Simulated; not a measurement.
```yaml
crystal:
  periodic: [false, false, false]
  atoms:
    - {symbol: V, position_ang: [-0.221843, -0.221876, -0.161767]}
    - {symbol: N, position_ang: [0.005687, 0.011483, 1.937159]}
    - {symbol: H, position_ang: [-0.529789, -0.527117, 2.634610]}
    - {symbol: H, position_ang: [-0.153717, 1.024009, 2.139086]}
    - {symbol: H, position_ang: [1.019964, -0.136650, 2.141762]}
    - {symbol: N, position_ang: [-0.493908, -0.512202, -2.335513]}
    - {symbol: H, position_ang: [0.434863, -0.751079, -2.717580]}
    - {symbol: H, position_ang: [-0.726227, 0.413827, -2.728009]}
    - {symbol: H, position_ang: [-1.163201, -1.181855, -2.740485]}
    - {symbol: O, position_ang: [1.559265, -0.437688, -0.580122]}
    - {symbol: C, position_ang: [2.189016, 0.527199, 0.184184]}
    - {symbol: O, position_ang: [2.771200, 0.230233, 1.216601]}
    - {symbol: C, position_ang: [1.937343, 1.952336, -0.298044]}
    - {symbol: C, position_ang: [0.509488, 2.199516, 0.176532]}
    - {symbol: O, position_ang: [0.203203, 2.788443, 1.201523]}
    - {symbol: O, position_ang: [-0.450026, 1.553843, -0.584161]}
    - {symbol: H, position_ang: [2.025017, 2.035217, -1.399543]}
    - {symbol: H, position_ang: [2.624457, 2.645561, 0.216106]}
    - {symbol: N, position_ang: [-2.429142, -0.228851, 0.169511]}
    - {symbol: H, position_ang: [-2.773993, -0.459021, 1.113379]}
    - {symbol: H, position_ang: [-3.009587, -0.783647, -0.475883]}
    - {symbol: H, position_ang: [-2.694026, 0.757907, 0.015037]}
    - {symbol: N, position_ang: [-0.209895, -2.428101, 0.180678]}
    - {symbol: H, position_ang: [0.789199, -2.678803, 0.098498]}
    - {symbol: H, position_ang: [-0.705338, -3.014214, -0.506644]}
    - {symbol: H, position_ang: [-0.508011, -2.778467, 1.103086]}
basis:
  gaussian: {orbitals: def2-TZVP, initial_orbitals: start.molden}
total_charge: 1
hamiltonian: {xc: pbe}
correlation: {method: rpa}
scf: {omitted_lower_state_checks: [starts]}
```

The file start.molden holds the orbitals of an earlier run on this structure, at another level or in another basis.

```sh
$ dft run in.yaml --threads 2 --pin off --events-out ev --progress --plain --max-ram 32768MiB --backend cuda --devices 0, --max-vram 18GiB
```

Output, abridged:

```
Functional definition: PBE
3315 factors; integrals over basis functions are off by at most 1.3e-3 eV
mean field evaluation 1: about -43155.3693 eV, gradient 1.7e1 eV
mean field evaluation 2: about -43155.9583 eV, gradient 9.7e-1 eV
mean field evaluation 4: about -43155.9587 eV, gradient 1.4e-1 eV
mean field evaluation 8: about -43155.9588 eV, gradient 2.9e-6 eV
mean field -43155.95880289 eV, -1585.9522338468 hartree, gradient 3.3e-6 eV, S^2 0.000000; 0 other end points of the search recorded, 0 dependent functions left out; unrestricted orbitals would lower it
mean field evaluation 16: about -43051.5272 eV, gradient 7.5e0 eV
16 core orbitals not correlated: weight in the atoms' cores, before any rotation towards them, 1.000 or more for the frozen orbitals, at most 0.000 for the correlated occupied ones
reference -43042.87544421 eV, -1581.7964970660 hartree; 41, 41 occupied and 413, 413 virtual orbitals, 3315 factors
Error: the energy between an occupied orbital and the lowest state that it is excited into in its spin channel is -0.1756 eV and must be positive: a state without a gap has no random-phase energy
```

**Question.** Can the result of this run be used?

**Answer.** No. The run stopped with an error. The reference has no gap: an occupied orbital lies above an empty one, and the correlation energy can't be formed.

Run time: the run behind this (26 atoms in its input) lasted 12 s of wall time on one NVIDIA H100 GPU, with 2 threads of AMD EPYC 7R13. The host and GPU were shared with other jobs. The program was a development build.
